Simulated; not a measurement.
Species: Rb IV. Configuration: [Ar] 3d10 4s2 4p3.75 4f0.25 (fractional occupations, a model configuration). All-electron calculation, Dirac Kohn-Sham, SOGGA, spin-unpolarised, spherical densities, point nucleus; open shells fill j = l - 1/2 first. Program: a radial shooting solver on a logarithmic mesh with Libxc functionals.

X-ray form factor f0, the Fourier transform of the density (f0(0) = 34):

| sin(theta)/lambda (1/angstrom) | f0 (electrons) |
|---|---|
| 0.05 | 33.541 |
| 0.1 | 32.360 |
| 0.15 | 30.754 |
| 0.2 | 28.923 |
| 0.25 | 27.035 |
| 0.3 | 25.222 |
| 0.4 | 22.043 |
| 0.5 | 19.416 |
| 0.6 | 17.137 |
| 0.8 | 13.238 |
| 1 | 10.269 |
| 1.25 | 7.897 |
| 1.5 | 6.576 |
| 2 | 5.196 |

The run behind this took 0.14 s of wall time on one thread of Intel Xeon Platinum 8488C. The host was shared with other jobs, which can slow a run.
